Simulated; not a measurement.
Compare A (`C=C/C(Cl)=N/[SiH3]`) with its isomer B (`C[Si](C)(Cl)C#N`).

Calculated with an electronic-structure code (gas phase, PBE0-D4/def2-TZVP geometries, no zero-point term in ΔE). CCSD(T)/CBS is the MP2 limit (def2-TZVPP, def2-QZVPP) plus CCSD(T) − MP2 in def2-TZVPP, frozen cores. Functionals use def2-TZVPP. B3LYP here is the variant with VWN-RPA as its local correlation; programs differ in this. One conformer a species, not always the lowest.

Task: Which is lower in electronic energy at CCSD(T)/CBS, and by how much? (Estimate.)

Result: the program gave: B, by 67.3 kcal/mol.

Task: Give E(B) − E(A) in kcal/mol with B2PLYP, MP2/def2-TZVPP, ωB97M-V, LDA (SPW92), PBE-D4, B3LYP, BLYP-D4. (An estimate is asked.)

Result: Computed: B2PLYP -65.5, MP2/def2-TZVPP -70.9, ωB97M-V -67.8, LDA (SPW92) -53.2, PBE-D4 -58.9, B3LYP -61.6, BLYP-D4 -57.8. None reverses the order clearly.

Task: Does the order hold for the free energy at 298.15 K (harmonic terms from PBE0-D4)? (An estimate is asked.)

Result: Computed: Yes: G(B) − G(A) = -64.8 kcal/mol, for one conformer each.

Largest T1 diagnostic: 0.013.

From r2SCAN to r2SCAN0 (25 % exact exchange), in def2-TZVPP and without D4, E(B) − E(A) moves by −2.4 kcal/mol. Leaving LDA and LC-ωPBE aside and taking each functional with its dispersion term where it has one, the values, not all of them listed here, spread over 10.1 kcal/mol, from PBE-QIDH to BLYP-D4. LDA lies +5.9 kcal/mol from PBE without D4.

Wall-clock times of runs on species here (12 atoms): BLYP-D4/def2-TZVPP single point (2 runs), 2.3 to 2.9 s each; PBE0-D4/def2-TZVPP single point (2 runs), 3.7 to 4.7 s each; MP2/def2-QZVPP single point (2 runs), 34 to 39 s each; CCSD(T)/def2-TZVPP single point (2 runs), 5.4 to 6 min each. They ran on 4 threads of Arm Neoverse V1 or Arm Neoverse V2. The hosts were shared, and the program was a development build.
